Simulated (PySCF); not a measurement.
Species: TcH(CO)5, C5HO5Tc (singlet state).
Bonds: Tc1–C3, Tc1–C5, Tc1–C7, Tc1–C9, Tc1–C11, C3–O4, C5–O6, C7–O8, C9–O10, C11–O12. Hydrogens: H2 on Tc1.

Computed with PBE0-D3(BJ)/def2-SVP geometry optimisation, gas phase, def2 core potentials past Kr in PySCF 2.14.0.

Question: List the bond lengths and angles at this level.

Answer: 
```json
{"bond": "Tc1–H2", "length (pm)": "170.5"}
{"bond": "Tc1–C3", "length (pm)": "198.5"}
{"bond": "Tc1–C5 and 3 like bonds", "length (pm)": "198.3"}
{"bond": "C3–O4", "length (pm)": "114.2"}
{"bond": "C5–O6 and 3 like bonds", "length (pm)": "113.9"}
```

Bonds in one row agree within 1 pm and their mean is given. A selection of angles:
```json
{"angle": "C3–Tc1–C5", "degrees": "95.8"}
{"angle": "C5–Tc1–C7", "degrees": "168.8"}
{"angle": "C5–Tc1–C9", "degrees": "89.4"}
{"angle": "C9–Tc1–C11", "degrees": "167.0"}
{"angle": "Tc1–C3–O4", "degrees": "179.7"}
{"angle": "Tc1–C5–O6", "degrees": "177.3"}
```

All 5 C–O bonds measure 1.139 to 1.142 Å. All 5 C–Tc bonds measure 1.982 to 1.985 Å. Tc1 (technetium bonded to 5 C and H) is distorted octahedral (the three widest angles are 179.8°, 168.8° and 167.0°, the others run from 83.5° to 96.5°).

PBE0-D3(BJ)/def2-SVP frequencies: not computed here.

Cost: the PBE0-D3(BJ)/def2-SVP geometry optimisation behind this (12 atoms in its input) took 2.6 min of wall time on one thread of Intel Xeon Platinum 8488C, with a peak memory of 0.77 GiB. The host was shared with other jobs.
